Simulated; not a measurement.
## Nudged elastic band run: Ge2H9N

Input file:

```yaml
crystal:
  periodic: [false, false, false]
  atoms:
    - { symbol: Ge, position_ang: [0.403312, -0.12405, 0.111042] }
    - { symbol: Ge, position_ang: [0.303234, -0.082634, 2.542955] }
    - { symbol: H, position_ang: [-0.545812, -1.2564, 3.099867] }
    - { symbol: H, position_ang: [1.7294, -0.215201, 3.161487] }
    - { symbol: H, position_ang: [-0.296248, 1.252536, 3.060163] }
    - { symbol: H, position_ang: [1.878662, -0.254095, -0.380969] }
    - { symbol: H, position_ang: [-0.168185, 1.182932, -0.500152] }
    - { symbol: H, position_ang: [-0.379414, -1.331799, -0.469382] }
    - { symbol: "N", position_ang: [-2.635463, 0.175253, 1.180139] }
    - { symbol: H, position_ang: [-3.041626, -0.081926, 0.270146] }
    - { symbol: H, position_ang: [-2.947186, 1.139867, 1.358193] }
    - { symbol: H, position_ang: [-3.126175, -0.404482, 1.874811] }
basis:
  gaussian: { orbitals: def2-SVP }
hamiltonian:
  xc: pbe
neb:
  order_check: false
  images: 7
  f_tol: 0.05
  max_iterations: 60
  final_atoms:
    - { symbol: Ge, position_ang: [-0.61018543, 0.22302237, -0.85586813] }
    - { symbol: Ge, position_ang: [-0.09789047, -0.19815371, 3.72686661] }
    - { symbol: H, position_ang: [-0.77315261, -0.45880636, 5.09686174] }
    - { symbol: H, position_ang: [0.90854744, -1.33454961, 3.42177968] }
    - { symbol: H, position_ang: [0.64472196, 1.16152046, 3.76381473] }
    - { symbol: H, position_ang: [0.58121389, 0.15920735, 0.15717816] }
    - { symbol: H, position_ang: [-0.59086068, 1.6044057, -1.5588467] }
    - { symbol: H, position_ang: [-0.44830691, -0.92384287, -1.88557683] }
    - { symbol: "N", position_ang: [-2.30756513, 0.03159526, -0.1135676] }
    - { symbol: H, position_ang: [-2.42771913, -0.86809804, 0.36811717] }
    - { symbol: H, position_ang: [-2.52235902, 0.76617942, 0.5716807] }
    - { symbol: H, position_ang: [-1.1819449, -0.16247896, 2.61586048] }
  initial_path:
    images:
      - { positions_ang: [[0.403312, -0.12405, 0.111042], [0.303234, -0.082634, 2.542955], [-0.545812, -1.2564, 3.099867], [1.7294, -0.215201, 3.161487], [-0.296248, 1.252536, 3.060163], [1.878662, -0.254095, -0.380969], [-0.168185, 1.182932, -0.500152], [-0.379414, -1.331799, -0.469382], [-2.635463, 0.175253, 1.180139], [-3.041626, -0.081926, 0.270146], [-2.947186, 1.139867, 1.358193], [-3.126175, -0.404482, 1.874811]] }
      - { positions_ang: [[0.3063905, -0.08465581, 0.08567674], [0.22267211, -0.05888646, 2.59703657], [-0.7609918, -1.05934509, 3.13878989], [1.5665056, -0.39875857, 3.19190278], [-0.15913195, 1.30008548, 3.11791408], [1.77970854, -0.16941822, -0.40767639], [-0.31321899, 1.206718, -0.50179328], [-0.45119643, -1.3113829, -0.48332455], [-2.49889465, 0.12157972, 1.05497413], [-2.97697054, -0.22786214, 0.24750066], [-2.81158428, 0.99284969, 1.39380609], [-2.72878912, -0.31092269, 1.87349328]] }
      - { positions_ang: [[0.209469, -0.04526162, 0.06031147], [0.14211022, -0.03513892, 2.65111814], [-0.97617159, -0.86229019, 3.17771277], [1.4036112, -0.58231614, 3.22231855], [-0.0220159, 1.34763495, 3.17566516], [1.68075508, -0.08474143, -0.43438378], [-0.45825298, 1.230504, -0.50343456], [-0.52297886, -1.29096679, -0.4972671], [-2.36232629, 0.06790644, 0.92980927], [-2.91231508, -0.37379828, 0.22485533], [-2.67598255, 0.84583237, 1.42941919], [-2.33140324, -0.21736339, 1.87217557]] }
      - { positions_ang: [[0.11254749, -0.00586744, 0.03494621], [0.06154833, -0.01139138, 2.70519971], [-1.19135139, -0.66523528, 3.21663566], [1.2407168, -0.76587371, 3.25273433], [0.11510016, 1.39518443, 3.23341624], [1.58180163, -6.465e-05, -0.46109117], [-0.60328697, 1.25429001, -0.50507584], [-0.59476129, -1.27055069, -0.51120966], [-2.22575794, 0.01423315, 0.8046444], [-2.84765962, -0.51973442, 0.20220999], [-2.54038083, 0.69881506, 1.46503228], [-1.93401737, -0.12380408, 1.87085785]] }
      - { positions_ang: [[0.01562599, 0.03352675, 0.00958094], [-0.01901356, 0.01235616, 2.75928127], [-1.40653119, -0.46818037, 3.25555854], [1.0778224, -0.94943129, 3.28315011], [0.25221621, 1.44273391, 3.29116731], [1.48284817, 0.08461213, -0.48779856], [-0.74832096, 1.27807601, -0.50671711], [-0.66654373, -1.25013458, -0.52515221], [-2.08918959, -0.03944013, 0.67947953], [-2.78300416, -0.66567056, 0.17956466], [-2.40477911, 0.55179775, 1.50064537], [-1.53663149, -0.03024477, 1.86954014]] }
      - { positions_ang: [[-0.14082687, 0.08090066, -0.20678133], [-0.03873279, -0.04027131, 3.00117761], [-1.24818654, -0.46583687, 3.71588434], [1.03550366, -1.04571087, 3.3178075], [0.35034265, 1.37243054, 3.40932917], [1.2574396, 0.10326094, -0.32655438], [-0.70895589, 1.35965843, -0.76974951], [-0.61198452, -1.16856165, -0.86525836], [-2.14378347, -0.02168128, 0.48121775], [-2.6941829, -0.71627743, 0.22670279], [-2.43417408, 0.60539316, 1.2684042], [-1.44795984, -0.06330332, 2.05612022]] }
      - { positions_ang: [[-0.29727972, 0.12827456, -0.42314359], [-0.05845202, -0.09289877, 3.24307394], [-1.0898419, -0.46349336, 4.17621014], [0.99318492, -1.14199045, 3.35246489], [0.44846909, 1.30212718, 3.52749102], [1.03203103, 0.12190974, -0.1653102], [-0.66959082, 1.44124086, -1.03278191], [-0.55742532, -1.08698872, -1.20536452], [-2.19837736, -0.00392244, 0.28295597], [-2.60536164, -0.7668843, 0.27384092], [-2.46356906, 0.65898858, 1.03616303], [-1.35928819, -0.09636187, 2.24270031]] }
      - { positions_ang: [[-0.45373258, 0.17564846, -0.63950586], [-0.07817124, -0.14552624, 3.48497028], [-0.93149726, -0.46114986, 4.63653594], [0.95086618, -1.23827003, 3.38712228], [0.54659552, 1.23182382, 3.64565288], [0.80662246, 0.14055854, -0.00406602], [-0.63022575, 1.52282328, -1.2958143], [-0.50286612, -1.00541579, -1.54547068], [-2.25297125, 0.01383641, 0.08469418], [-2.51654039, -0.81749117, 0.32097904], [-2.49296404, 0.712584, 0.80392187], [-1.27061655, -0.12942042, 2.42928039]] }
      - { positions_ang: [[-0.61018543, 0.22302237, -0.85586813], [-0.09789047, -0.19815371, 3.72686661], [-0.77315261, -0.45880636, 5.09686174], [0.90854744, -1.33454961, 3.42177968], [0.64472196, 1.16152046, 3.76381473], [0.58121389, 0.15920735, 0.15717816], [-0.59086068, 1.6044057, -1.5588467], [-0.44830691, -0.92384287, -1.88557683], [-2.30756513, 0.03159526, -0.1135676], [-2.42771913, -0.86809804, 0.36811717], [-2.52235902, 0.76617942, 0.5716807], [-1.1819449, -0.16247896, 2.61586048]] }
```

Command:

```bash
$ dft run input.yaml --threads 4 --pin off --max-ram 5120MiB --backend cpu --events-out ev --progress --plain --runs-dir out
```

Output, in part (warnings, iteration lines, the closing report on the highest movable image, with atoms numbered from 0):

```
NEB end point (image 0): max|allowed force component| = 7.569e-3 eV/Å (the criterion of neb.relax_end_points is 1.000e-2)
NEB end point (image 8): max|allowed force component| = 2.814e-2 eV/Å (the criterion of neb.relax_end_points is 1.000e-2)
NEB iter   1: max|band force component| = 1.131e1 eV/Å  barrier→ = 5.2922 eV  barrier← = 4.7873 eV  Δτ_max = 0.2000 Å  (241 SCF iters)
NEB iter   2: max|band force component| = 2.958e0 eV/Å  barrier→ = 3.2990 eV  barrier← = 2.7941 eV  Δτ_max = 0.2000 Å  (215 SCF iters)
NEB iter   3: max|band force component| = 1.627e0 eV/Å  barrier→ = 2.5267 eV  barrier← = 2.0218 eV  Δτ_max = 0.1995 Å  (200 SCF iters)
NEB iter   4: max|band force component| = 1.765e0 eV/Å  barrier→ = 2.3020 eV  barrier← = 1.7972 eV  Δτ_max = 0.1027 Å  (189 SCF iters)
NEB iter   5: max|band force component| = 1.629e0 eV/Å  barrier→ = 2.1456 eV  barrier← = 1.6407 eV  Δτ_max = 0.0998 Å  (189 SCF iters)
NEB iter   6: max|band force component| = 7.528e-1 eV/Å  barrier→ = 2.0468 eV  barrier← = 1.5419 eV  Δτ_max = 0.1959 Å  (187 SCF iters)
NEB iter   7: max|band force component| = 9.719e-1 eV/Å  barrier→ = 1.9708 eV  barrier← = 1.4659 eV  Δτ_max = 0.0997 Å  (189 SCF iters)
NEB iter   8: max|band force component| = 9.850e-1 eV/Å  barrier→ = 1.9706 eV  barrier← = 1.4657 eV  Δτ_max = 0.0503 Å  (187 SCF iters)
NEB iter   9: max|band force component| = 2.829e-1 eV/Å  barrier→ = 1.9263 eV  barrier← = 1.4214 eV  CI = image 5  Δτ_max = 0.0997 Å  (190 SCF iters)
NEB iter  10: max|band force component| = 1.869e-1 eV/Å  barrier→ = 1.9039 eV  barrier← = 1.3990 eV  CI = image 5  Δτ_max = 0.1008 Å  (188 SCF iters)
NEB iter  11: max|band force component| = 4.783e-1 eV/Å  barrier→ = 1.9045 eV  barrier← = 1.3996 eV  CI = image 5  Δτ_max = 0.0501 Å  (192 SCF iters)
NEB iter  12: max|band force component| = 2.586e-1 eV/Å  barrier→ = 1.8975 eV  barrier← = 1.3926 eV  CI = image 5  Δτ_max = 0.0501 Å  (194 SCF iters)
NEB iter  13: max|band force component| = 3.053e-1 eV/Å  barrier→ = 1.8852 eV  barrier← = 1.3804 eV  CI = image 5  Δτ_max = 0.0250 Å  (194 SCF iters)
NEB iter  14: max|band force component| = 1.549e-1 eV/Å  barrier→ = 1.8797 eV  barrier← = 1.3748 eV  CI = image 5  Δτ_max = 0.0500 Å  (197 SCF iters)
NEB iter  15: max|band force component| = 1.193e-1 eV/Å  barrier→ = 1.8682 eV  barrier← = 1.3633 eV  CI = image 5  Δτ_max = 0.1000 Å  (193 SCF iters)
NEB iter  16: max|band force component| = 1.104e-1 eV/Å  barrier→ = 1.8468 eV  barrier← = 1.3419 eV  CI = image 5  Δτ_max = 0.1001 Å  (190 SCF iters)
NEB iter  17: max|band force component| = 1.060e-1 eV/Å  barrier→ = 1.8263 eV  barrier← = 1.3214 eV  CI = image 5  Δτ_max = 0.1003 Å  (191 SCF iters)
NEB iter  18: max|band force component| = 3.187e-1 eV/Å  barrier→ = 1.8070 eV  barrier← = 1.3022 eV  CI = image 5  Δτ_max = 0.0500 Å  (191 SCF iters)
NEB iter  19: max|band force component| = 1.673e-1 eV/Å  barrier→ = 1.7972 eV  barrier← = 1.2923 eV  CI = image 5  Δτ_max = 0.1002 Å  (192 SCF iters)
NEB iter  20: max|band force component| = 1.277e-1 eV/Å  barrier→ = 1.7773 eV  barrier← = 1.2725 eV  CI = image 5  Δτ_max = 0.1000 Å  (190 SCF iters)
NEB iter  21: max|band force component| = 3.406e-1 eV/Å  barrier→ = 1.7594 eV  barrier← = 1.2545 eV  CI = image 5  Δτ_max = 0.0500 Å  (189 SCF iters)
NEB iter  22: max|band force component| = 1.152e-1 eV/Å  barrier→ = 1.7508 eV  barrier← = 1.2459 eV  CI = image 5  Δτ_max = 0.1000 Å  (189 SCF iters)
NEB iter  23: max|band force component| = 1.093e-1 eV/Å  barrier→ = 1.7353 eV  barrier← = 1.2304 eV  CI = image 5  Δτ_max = 0.1990 Å  (191 SCF iters)
NEB iter  24: max|band force component| = 3.097e-1 eV/Å  barrier→ = 1.7157 eV  barrier← = 1.2108 eV  CI = image 5  Δτ_max = 0.0998 Å  (187 SCF iters)
NEB iter  25: max|band force component| = 1.447e-1 eV/Å  barrier→ = 1.7126 eV  barrier← = 1.2078 eV  CI = image 5  Δτ_max = 0.0691 Å  (190 SCF iters)
NEB iter  26: max|band force component| = 1.465e-1 eV/Å  barrier→ = 1.7103 eV  barrier← = 1.2055 eV  CI = image 5  Δτ_max = 0.0299 Å  (192 SCF iters)
NEB iter  27: max|band force component| = 1.151e-1 eV/Å  barrier→ = 1.7095 eV  barrier← = 1.2046 eV  CI = image 5  Δτ_max = 0.0348 Å  (189 SCF iters)
NEB iter  28: max|band force component| = 1.551e-1 eV/Å  barrier→ = 1.7086 eV  barrier← = 1.2037 eV  CI = image 5  Δτ_max = 0.0173 Å  (194 SCF iters)
NEB iter  29: max|band force component| = 6.163e-2 eV/Å  barrier→ = 1.7084 eV  barrier← = 1.2035 eV  CI = image 5  Δτ_max = 0.0346 Å  (197 SCF iters)
NEB iter  30: max|band force component| = 5.712e-2 eV/Å  barrier→ = 1.7081 eV  barrier← = 1.2032 eV  CI = image 5  Δτ_max = 0.0347 Å  (197 SCF iters)
NEB iter  31: max|band force component| = 5.524e-2 eV/Å  barrier→ = 1.7080 eV  barrier← = 1.2031 eV  CI = image 5  Δτ_max = 0.0346 Å  (194 SCF iters)
NEB iter  32: max|band force component| = 4.270e-2 eV/Å  barrier→ = 1.7077 eV  barrier← = 1.2028 eV  CI = image 5  Δτ_max = 0.0000 Å  (389 SCF iters)
Total energy: -114636.27393330 eV, -4212.8053637916 hartree
Atom 0 at    -0.313020     0.096279    -0.148897 Å, force     0.017210    -0.019311    -0.004084 eV/Å
Atom 1 at    -0.073636    -0.295623     3.013489 Å, force     0.007218    -0.007185     0.019573 eV/Å
Atom 2 at    -0.722241    -0.951648     4.295734 Å, force     0.001839    -0.004044    -0.002274 eV/Å
Atom 3 at     1.188396    -1.222610     2.808963 Å, force     0.002441     0.002676    -0.005096 eV/Å
Atom 4 at     0.595890     0.993874     3.629317 Å, force     0.001301     0.008698     0.002056 eV/Å
Atom 5 at     0.646922     1.215215     0.290091 Å, force    -0.001927    -0.000773     0.001514 eV/Å
Atom 6 at    -0.808754     0.417953    -1.603236 Å, force     0.001143    -0.000330     0.002305 eV/Å
Atom 7 at     0.177868    -1.359337    -0.107016 Å, force    -0.001884     0.003308    -0.002246 eV/Å
Atom 8 at    -2.187529     0.263188     0.639011 Å, force    -0.017460     0.030561    -0.006251 eV/Å
Atom 9 at    -2.871304    -0.427031     0.279588 Å, force    -0.000866    -0.000984    -0.000168 eV/Å
Atom 10 at    -2.593497     1.211335     0.548916 Å, force    -0.009035    -0.005350    -0.000955 eV/Å
Atom 11 at    -1.864596     0.058404     1.662340 Å, force     0.000019    -0.007265    -0.004375 eV/Å
Dipole moment:    -0.897491     0.250094    -1.106321 e Å
```

The forces met the threshold. A vibrational analysis at the climbing image gives one clearly imaginary mode, 191i cm⁻¹, and a faint second one (22i cm⁻¹) that may be numerical noise or a soft torsion: probably a first-order saddle point. The orbitals stay closed-shell, which can raise the energy where a bond breaks towards radicals; this wasn't checked here.

Final band (atoms are numbered from 1 in the order of the input):

| image | path coordinate (Å) | energy (eV) | Ge1–Ge2 (Å) | N9–H12 (Å) | Ge1–N9 (Å) |
| --- | --- | --- | --- | --- | --- |
| 0 | 0.00 | 0.00 | 2.43 | 1.03 | 3.24 |
| 1 | 1.12 | 0.02 | 2.43 | 1.03 | 3.25 |
| 2 | 2.25 | 0.07 | 2.44 | 1.03 | 3.23 |
| 3 | 3.37 | 0.40 | 2.47 | 1.03 | 2.88 |
| 4 | 4.49 | 1.18 | 2.65 | 1.03 | 2.38 |
| 5 | 5.62 | 1.71 | 3.20 | 1.09 | 2.04 |
| 6 | 7.20 | 0.55 | 4.04 | 2.40 | 1.86 |
| 7 | 8.79 | 0.51 | 4.43 | 3.05 | 1.86 |
| 8 | 10.38 | 0.50 | 4.63 | 2.96 | 1.86 |

The run took 4.3 min on 4 threads of Arm Neoverse V2, on a shared host, peak memory 0.19 GiB.
